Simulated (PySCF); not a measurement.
**[Ac(H2O)3]3+: from a saddle point downhill**

PySCF 2.14.0, RKS PBE0, Ac Stuttgart RSC 1997 with ECP60, O def2-SVP, H def2-SVP; non-relativistic Hamiltonian with scalar-relativistic core potentials where named; density fitting; no spin-orbit coupling. Relaxed within the symmetry of its start, the geometry (D3h) is

```xyz
10

Ac    0.0000    0.0000    0.0000
O     2.4919    0.0000    0.0000
H     3.1078    0.0000    0.7676
H     3.1078    0.0000   -0.7676
O    -1.2460    2.1580    0.0000
H    -1.5539    2.6914    0.7676
H    -1.5539    2.6914   -0.7676
O    -1.2459   -2.1580    0.0000
H    -1.5539   -2.6914    0.7676
H    -1.5539   -2.6914   -0.7676
```

and its lowest harmonic modes are -161, -132, -132, -42, 55, 55 cm⁻¹ (negative: unstable). It was moved along the lowest mode and relaxed again, within the group D3 that the move left.

Q: Where does it end, and how much lower?

A: In D3, 0.086 eV lower, after 26 steps:
```xyz
10

Ac    0.0000    0.0000    0.0000
O     2.4816    0.0000    0.0000
H     3.0972   -0.7478    0.1762
H     3.0971    0.7478   -0.1762
O    -1.2408    2.1492    0.0000
H    -0.9010    3.0561    0.1762
H    -2.1962    2.3083   -0.1762
O    -1.2408   -2.1492    0.0000
H    -2.1961   -2.3083    0.1762
H    -0.9010   -3.0561   -0.1762
```

Q: How do the contacts change?

A: 
```tsv
contact	saddle (Å)	end (Å)
Ac1–O2 (H2O)	2.492	2.482
Ac1–O5 (H2O)	2.492	2.482
Ac1–O8 (H2O)	2.492	2.482
```


Q: Is the end a minimum?

A: Yes, as far as the noise of the softest modes lets one tell (those above −25 cm⁻¹ count as noise); lowest modes -23, 62, 62, 74, 102, 102 cm⁻¹.

State: singlet.

Run times: 4 timed runs behind this (inputs of 10 atoms) took 39 s to 3.5 min of wall time each, on 4 threads of Arm Neoverse V1. The hosts were shared with other jobs.
